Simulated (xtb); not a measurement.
Input for xtb:
```
$ xtb mol.xyz --gfn 2 --opt vtight --json

# file mol.xyz
4

N     -0.71718357     0.23813937     0.08671329
C      0.50594404     0.00376428    -0.11853541
O      1.58160161    -0.06149752    -0.55875297
H     -1.38818446    -0.17130070     0.58137502
```

Q: Predict the dipole moment from GFN2-xTB (xtb).

A: 2.55 D

Q: What HOMO-LUMO gap does GFN2-xTB give?

A: 6.52 eV

Q: Estimate the total energy at the end of the optimisation that GFN2-xTB returns for this input.

A: -19.277446 Ry
